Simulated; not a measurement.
Species: C₃H₁₁NOSi, charge 0, multiplicity 1. SMILES: CCCO[SiH2]N
Geometry from a B3LYP-D3(BJ)/def2-TZVP optimisation:
```xyz
17

C     -3.1996    -0.6592    -1.2456
C     -2.1758    -0.3717    -0.1515
C     -0.7736    -0.2040    -0.7069
O      0.1338     0.0609     0.3547
Si     1.7508     0.3001     0.1308
N      2.5761     0.5959     1.5947
H     -4.1998    -0.7763    -0.8266
H     -3.2396     0.1528    -1.9757
H     -2.9572    -1.5779    -1.7852
H     -2.4437     0.5381     0.3917
H     -2.1629    -1.1828     0.5811
H     -0.4721    -1.1148    -1.2407
H     -0.7553     0.6204    -1.4317
H      1.9389     1.4777    -0.7505
H      2.3298    -0.9173    -0.4869
H      2.7537    -0.1507     2.2477
H      2.4875     1.4810     2.0681
```

Property: vertical triplet-singlet gap (E(triplet) - E(singlet); each state is the SCF solution reached for its spin), in kcal/mol. Valence correlation only, unless marked. UHF or UKS for open shells. No spin-orbit coupling. No relativistic terms. 

| level | program | vertical triplet-singlet gap (kcal/mol) |
|---|---|---|
| HF/aug-cc-pV(D+d)Z | unnamed code | 121.8 |
| HF/aug-cc-pV(T+d)Z | unnamed code | 121.6 |
| PBE/def2-TZVPD | unnamed code | 135.5 |
| B3LYP/def2-TZVPD | unnamed code | 142.6 |
| PBE0/def2-TZVPD | unnamed code | 142.4 |
| wB97X-V/def2-TZVPD | unnamed code | 152.0 |
| B2PLYP/def2-TZVPD | unnamed code | 146.1 |
| RI-MP2/aug-cc-pV(T+d)Z | unnamed code | 150.8 |
| SCS-MP2/aug-cc-pV(D+d)Z | unnamed code | 148.1 |
